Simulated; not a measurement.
Energy difference R1 + 3 R2 → P1 + 3 P2, each structure at its B3LYP-D3(BJ)/def2-TZVP stationary point, reached from a drawn start (curvature not checked).
R1, B3Cl3O3 (SMILES ClB1OB(Cl)OB(Cl)O1) (charge 0, multiplicity 1):
```xyz
9

Cl    -2.4696    -1.9043    -0.0025
B     -1.0866    -0.8378    -0.0011
O     -1.2680     0.5217     0.0069
B     -0.1823     1.3600     0.0082
Cl    -0.4143     3.0909     0.0189
O      1.0859     0.8373     0.0011
B      1.2689    -0.5221    -0.0071
Cl     2.8839    -1.1865    -0.0162
O      0.1822    -1.3590    -0.0080
```
P1: B3F3O3 (SMILES FB1OB(F)OB(F)O1), charge 0, multiplicity 1.
P2: HCl (SMILES Cl), charge 0, multiplicity 1.
R2, HF (SMILES F) (charge 0, multiplicity 1):
```xyz
2

F      0.000     0.000     0.462
H      0.000     0.000    -0.462
```

P less R. No zero-point or thermal terms.

Correlated levels freeze the cores.

Programs: an electronic-structure code with Gaussian orbitals. No computed number here is a measurement.

Total energies in hartree:

```json
[
 {"structure": "R1", "PBE/def2-TZVPP": "-1680.510230", "r2SCAN/def2-TZVPP": "-1681.188429", "CCSD(T)/cc-pV(T+d)Z": "-1679.406972"},
 {"structure": "P1", "PBE/def2-TZVPP": "-599.876606", "r2SCAN/def2-TZVPP": "-600.246291", "CCSD(T)/cc-pV(T+d)Z": "-599.482780"},
 {"structure": "P2", "PBE/def2-TZVPP": "-460.627412", "r2SCAN/def2-TZVPP": "-460.785863", "CCSD(T)/cc-pV(T+d)Z": "-460.339793"},
 {"structure": "R2", "PBE/def2-TZVPP": "-100.393473", "r2SCAN/def2-TZVPP": "-100.446638", "CCSD(T)/cc-pV(T+d)Z": "-100.338298"}
]
```

**Question.** Work out the reaction energy at each level in eV (1 hartree = 27.21139 eV), and say how far PBE/def2-TZVPP lies from CCSD(T)/cc-pV(T+d)Z.

**Answer.** 
- PBE/def2-TZVPP: 3 × (-460.627412) + (-599.876606) − (-1680.510230) − 3 × (-100.393473) = -0.068193 hartree = -1.856 eV
- r2SCAN/def2-TZVPP: 3 × (-460.785863) + (-600.246291) − (-1681.188429) − 3 × (-100.446638) = -0.075537 hartree = -2.055 eV
- CCSD(T)/cc-pV(T+d)Z: 3 × (-460.339793) + (-599.482780) − (-1679.406972) − 3 × (-100.338298) = -0.080293 hartree = -2.185 eV
PBE/def2-TZVPP less CCSD(T)/cc-pV(T+d)Z: 0.329 eV. CCSD(T)/cc-pV(T+d)Z is the level counted from, the highest shown, and no exact or measured value.
